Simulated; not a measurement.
Species: H3PO, charge 0, triplet.
wB97X-D3(BJ)/def2-SVP geometry:
```
P
H 1 1.4231
H 1 1.4231 2 93.79
H 1 1.4915 2 94.44 3 -94.75
O 4 1.4823 1 142.92 2 46.88
```
Charge 0, spin multiplicity 3.

Hartree-Fock and CCSD(T) correlation energies in hartree. UHF or UKS for unpaired electrons; spin-orbit terms are left out. Correlated methods leave the cores frozen. No relativity. The UHF reference of H3OP (saddle point or complex, triplet) is spin-contaminated (<S^2> up to 0.04 over the pure value in the sets run).

```
basis        X       E(HF)  E(corr, CCSD(T))
-----------  -  ----------  ----------------
cc-pV(T+d)Z  3  -417.27132          -0.38806
cc-pV(Q+d)Z  4  -417.28046          -0.41465
cc-pV(5+d)Z  5  -417.28267          withheld
```

Problem. Fit E(corr) = E∞ + A/X³ to X = 3 and 4, predict X = 5, and compare with the run.

Solution. A = (-0.38806 - (-0.41465))/(1/27 - 1/64) = 1.2418; E∞ = -0.41465 - A/64 = -0.43405; at X = 5, E∞ + A/125 = -0.42412. The run gave -0.42380, 0.32 mEh above the prediction. The same form on X = 4 and 5 gives E∞ = -0.43340, 0.65 mEh above the first estimate.
